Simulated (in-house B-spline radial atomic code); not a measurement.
Whole-atom quantities along the 64-electron series, configuration 1s2 2s2 2p6 3s2 3p6 3d10 4s2 4p6 4d10 4f14 5s2 5p1/2(2). Breit and QED terms are first order and not part of the total energy; the density at the nucleus is averaged over the nuclear charge. Computed with an all-electron radial atomic-structure program (B-spline basis): Dirac-Hartree-Fock, jj configuration that fills j = l - 1/2 first, finite nuclei.

For ions that NIST doesn't list, the configuration is carried over from the isoelectronic series.

| ion | Z | E/Z² (Eh) | Σ<r²> (bohr²) | n(0)/Z³ (bohr⁻³) | Lamb diamagnetic shielding (ppm) | repulsion over attraction | Breit energy (eV) | vacuum polarisation (eV) |
| --- | --- | --- | --- | --- | --- | --- | --- | --- |
| Lr39+ | 103 | -3.4829 | 4.4256 | 12.27 | 16443.1 | 0.10072 | 1501.19 | -437.57 |
| Rf40+ | 104 | -3.5026 | 4.283 | 12.978 | 16751.4 | 0.099408 | 1557.1 | -466.77 |
| Db41+ | 105 | -3.5226 | 4.1469 | 13.735 | 17067.3 | 0.098101 | 1614.84 | -498.05 |
| Sg42+ | 106 | ? | ? | ? | ? | ? | ? | ? |
| Bh43+ | 107 | -3.5632 | 3.8922 | 15.417 | 17723.7 | 0.095492 | 1736.09 | -567.54 |
| Hs44+ | 108 | ? | ? | ? | ? | ? | ? | ? |
| Mt45+ | 109 | -3.6048 | 3.6587 | 17.27 | 18414.9 | 0.092896 | 1865.51 | -647.09 |
| Ds46+ | 110 | -3.626 | 3.5492 | 18.27 | 18774.8 | 0.091602 | 1933.49 | -691.13 |
| Rg47+ | 111 | -3.6476 | 3.4441 | 19.433 | 19146.7 | 0.090302 | 2003.92 | -739 |
| Cn48+ | 112 | -3.6694 | 3.3432 | 20.625 | 19529 | 0.089006 | 2076.72 | -790.11 |
| Fl50+ | 114 | -3.7143 | 3.153 | 23.301 | 20330.8 | 0.08641 | 2230.16 | -904.44 |
| Mc51+ | 115 | -3.7374 | 3.0633 | 24.856 | 20752.8 | 0.085107 | 2311.13 | -968.74 |
| Lv52+ | 116 | -3.7609 | 2.977 | 26.452 | 21188 | 0.083806 | 2394.96 | -1037.51 |
| Ts53+ | 117 | ? | ? | ? | ? | ? | ? | ? |
| Og54+ | 118 | -3.8094 | 2.8138 | 30.148 | 22107.9 | 0.081191 | 2572.32 | -1192.74 |

Task: Fill in the row of Sg42+.

Result: E/Z² (Eh): -3.5428; Σ<r²> (bohr²): 4.0167; n(0)/Z³ (bohr⁻³): 14.547; Lamb diamagnetic shielding (ppm): 17391.2; repulsion over attraction: 0.096795; Breit energy (eV): 1674.47; vacuum polarisation (eV): -531.58.

Task: Fill in the row of Hs44+.

Result: E/Z² (Eh): -3.5839; Σ<r²> (bohr²): 3.773; n(0)/Z³ (bohr⁻³): 16.381; Lamb diamagnetic shielding (ppm): 18065.6; repulsion over attraction: 0.094188; Breit energy (eV): 1799.81; vacuum polarisation (eV): -606.29.

Task: Fill in the row of Ts53+.

Result: E/Z² (Eh): -3.7849; Σ<r²> (bohr²): 2.8939; n(0)/Z³ (bohr⁻³): 28.229; Lamb diamagnetic shielding (ppm): 21639.6; repulsion over attraction: 0.0825; Breit energy (eV): 2481.99; vacuum polarisation (eV): -1112.13.

Task: With what power of Z does the column «vacuum polarisation (eV)» change over this range?

Result: A fit of the logarithm of its size against log Z from Z = 103 to 118 has slope 7.37.

Time and hardware: 15 timed runs behind this took 0.57 to 1.6 s of wall time each (median 0.9 s), on one thread (processor not recorded).
